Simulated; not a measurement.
`CS[SiH](Cl)Cl` + `COB(N)O` → `COB(N)OC` + `S[SiH](Cl)Cl`  (substitution at a C–S bond)

Isolated molecules relaxed with PBE0-D4/def2-TZVP; ΔE leaves out vibrations. CCSD(T)/CBS adds triple-zeta CCSD(T) − MP2 to the extrapolated MP2 energy (def2 sets, frozen cores). Functionals use def2-TZVPP. B3LYP here is the variant with VWN-RPA as its local correlation; programs differ in this. HSE06 is defined as in plane-wave codes. One conformer a species, not always the lowest.

```json
{"level": "LDA (SPW92)", "ΔE (kcal/mol)": "11.4", "difference from CCSD(T)/CBS": "-0.8"}
{"level": "PBE-D4", "ΔE (kcal/mol)": "12.4", "difference from CCSD(T)/CBS": "0.2"}
{"level": "revPBE-D4", "ΔE (kcal/mol)": "12.7", "difference from CCSD(T)/CBS": "0.5"}
{"level": "BLYP-D4", "ΔE (kcal/mol)": "11.3", "difference from CCSD(T)/CBS": "-0.9"}
{"level": "r2SCAN-D4", "ΔE (kcal/mol)": "11.8", "difference from CCSD(T)/CBS": "-0.4"}
{"level": "B97M-V", "ΔE (kcal/mol)": "11.1", "difference from CCSD(T)/CBS": "-1.1"}
{"level": "B3LYP-D4", "ΔE (kcal/mol)": "11.2", "difference from CCSD(T)/CBS": "-1.0"}
{"level": "r2SCANh-D4", "ΔE (kcal/mol)": "11.9", "difference from CCSD(T)/CBS": "-0.3"}
{"level": "r2SCAN0-D4", "ΔE (kcal/mol)": "11.9", "difference from CCSD(T)/CBS": "-0.3"}
{"level": "HSE06-D4", "ΔE (kcal/mol)": "12.3", "difference from CCSD(T)/CBS": "0.1"}
{"level": "BHLYP-D4", "ΔE (kcal/mol)": "10.8", "difference from CCSD(T)/CBS": "-1.4"}
{"level": "CAM-B3LYP-D4", "ΔE (kcal/mol)": "10.3", "difference from CCSD(T)/CBS": "-1.9"}
{"level": "ωB97X-V", "ΔE (kcal/mol)": "11.0", "difference from CCSD(T)/CBS": "-1.2"}
{"level": "B2PLYP", "ΔE (kcal/mol)": "11.0", "difference from CCSD(T)/CBS": "-1.2"}
{"level": "revPBE", "ΔE (kcal/mol)": "11.7", "difference from CCSD(T)/CBS": "-0.5"}
{"level": "BLYP", "ΔE (kcal/mol)": "10.0", "difference from CCSD(T)/CBS": "-2.2"}
{"level": "r2SCAN", "ΔE (kcal/mol)": "11.7", "difference from CCSD(T)/CBS": "-0.5"}
{"level": "PBE0", "ΔE (kcal/mol)": "11.8", "difference from CCSD(T)/CBS": "-0.4"}
{"level": "B3LYP", "ΔE (kcal/mol)": "10.1", "difference from CCSD(T)/CBS": "-2.1"}
{"level": "r2SCANh", "ΔE (kcal/mol)": "11.7", "difference from CCSD(T)/CBS": "-0.5"}
{"level": "r2SCAN0", "ΔE (kcal/mol)": "11.8", "difference from CCSD(T)/CBS": "-0.4"}
{"level": "HSE06", "ΔE (kcal/mol)": "11.8", "difference from CCSD(T)/CBS": "-0.4"}
{"level": "BHLYP", "ΔE (kcal/mol)": "9.8", "difference from CCSD(T)/CBS": "-2.4"}
{"level": "CAM-B3LYP", "ΔE (kcal/mol)": "9.7", "difference from CCSD(T)/CBS": "-2.5"}
{"level": "LC-ωPBE", "ΔE (kcal/mol)": "11.3", "difference from CCSD(T)/CBS": "-0.9"}
{"level": "RPA@PBE/def2-TZVPP", "ΔE (kcal/mol)": "9.6", "difference from CCSD(T)/CBS": "-2.6"}
{"level": "HF/def2-SVP", "ΔE (kcal/mol)": "7.0", "difference from CCSD(T)/CBS": "-5.2"}
{"level": "MP2/def2-SVP", "ΔE (kcal/mol)": "10.6", "difference from CCSD(T)/CBS": "-1.6"}
{"level": "CCSD/def2-SVP", "ΔE (kcal/mol)": "8.5", "difference from CCSD(T)/CBS": "-3.7"}
{"level": "CCSD(T)/def2-SVP", "ΔE (kcal/mol)": "8.8", "difference from CCSD(T)/CBS": "-3.4"}
{"level": "HF/def2-TZVPP", "ΔE (kcal/mol)": "8.6", "difference from CCSD(T)/CBS": "-3.6"}
{"level": "MP2/def2-TZVPP", "ΔE (kcal/mol)": "12.9", "difference from CCSD(T)/CBS": "0.7"}
{"level": "SCS-MP2/def2-TZVPP", "ΔE (kcal/mol)": "11.5", "difference from CCSD(T)/CBS": "-0.7"}
{"level": "CCSD/def2-TZVPP", "ΔE (kcal/mol)": "10.6", "difference from CCSD(T)/CBS": "-1.6"}
{"level": "CCSD(T)/def2-TZVPP", "ΔE (kcal/mol)": "11.1", "difference from CCSD(T)/CBS": "-1.1"}
{"level": "HF/def2-QZVPP", "ΔE (kcal/mol)": "8.5", "difference from CCSD(T)/CBS": "-3.7"}
{"level": "MP2/def2-QZVPP", "ΔE (kcal/mol)": "13.5", "difference from CCSD(T)/CBS": "1.3"}
{"level": "SCS-MP2/def2-QZVPP", "ΔE (kcal/mol)": "12.1", "difference from CCSD(T)/CBS": "-0.1"}
{"level": "HF/CBS(def2)", "ΔE (kcal/mol)": "8.5", "difference from CCSD(T)/CBS": "-3.7"}
{"level": "MP2/CBS(def2)", "ΔE (kcal/mol)": "14.0", "difference from CCSD(T)/CBS": "1.8"}
{"level": "CCSD(T)/CBS", "ΔE (kcal/mol)": "12.2", "difference from CCSD(T)/CBS": "0"}
```

Largest T1 diagnostic among the species: 0.011.

The D4 term adds +1.0 kcal/mol with B3LYP and +0.5 kcal/mol with PBE0; it sums over pairs of atoms, weighted by their polarisabilities, and B3LYP, whose exchange is more repulsive, gets the larger term. In def2-TZVPP, CCSD(T) changes the Hartree–Fock value by +2.5 kcal/mol (the triples alone add +0.5 kcal/mol) and MP2 changes it by +4.3 kcal/mol. Leaving LDA and LC-ωPBE aside and taking each functional with its dispersion term where it has one, the values spread over 2.4 kcal/mol, from CAM-B3LYP-D4 to revPBE-D4.

CCSD(T)/CBS has its own doubt, a few kJ/mol and more with outer-core shells, so smaller differences from it don't rank the levels.

Wall-clock times of runs on species here (6 to 14 atoms): revPBE-D4/def2-TZVPP single point (4 runs), 1.4 to 7 s each on 2 to 8 threads; PBE0-D4/def2-TZVPP single point (4 runs), 2 to 9.5 s each on 2 to 8 threads; HSE06-D4/def2-TZVPP single point, 3.3 s on 2 threads; r2SCAN0-D4/def2-TZVPP single point (4 runs), 3.4 to 14 s each on 2 to 8 threads; B97M-V/def2-TZVPP single point (4 runs), 6 to 22 s each on 2 to 8 threads; PBE0-D4/def2-TZVP vibrational analysis (4 runs), 68 s to 8.4 min each on 2 to 8 threads. The processor was Arm Neoverse V1 (where recorded). Some hosts were shared, so the times are rough. The program was a development build.
